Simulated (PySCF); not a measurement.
Cl$_{2}$, charge +1, doublet, at a GFN2-xTB geometry (a state made from the parent by changing its charge; the spin is typed, not shown lowest).

The PySCF input:
```python
from pyscf import gto, scf, dft

mol = gto.Mole()
mol.atom = '''
    Cl   -0.000000   -0.000000   -0.980432
    Cl    0.000000    0.000000    0.980432
'''
mol.basis = '3-21g'
mol.charge = 1
mol.spin = 1
mol.verbose = 4
mol.build()

mf = dft.UKS(mol)
mf.xc = 'tpss'
mf.kernel()
```

Q: How many basis functions does the 3-21G basis give for this molecule?

A: 26

Q: Give the nuclear repulsion energy at this geometry.

A: 77.9923 Eh

The first value is set by the atoms and the basis set, the second by the nuclear charges and the geometry. Neither depends on the functional or on the state on which the SCF converges.
